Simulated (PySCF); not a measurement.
2,2-difluorooxete (C₃H₂F₂O), SMILES FC1(F)C=CO1. Geometry optimised at B3LYP-D3(BJ)/def2-SVP.

All values below come from B3LYP-D3(BJ)/def2-SVP run with PySCF 2.14.0.

Harmonic wavenumbers (cm⁻¹): 239, 358, 480, 519, 643, 701, 755, 864, 929, 984, 1081, 1107, 1248, 1296, 1349, 1647, 3248, 3306. Rotational constants (GHz): 6.414, 3.705, 3.468; symmetry number 1.

Question: Work out the zero-point energy and the ideal-gas rigid-rotor harmonic-oscillator thermochemistry at 298.15 K and 1 atm.

Answer: ZPE = ½ Σ hcν = ½ × 20754 cm⁻¹ = 124.14 kJ/mol. H − E(el) = 139.00 kJ/mol. Entropy in J/(mol K): translation 165.15, rotation 107.82, vibration 24.26, total 297.23. G − E(el) = 50.38 kJ/mol. Cp = 78.50 J/(mol K).
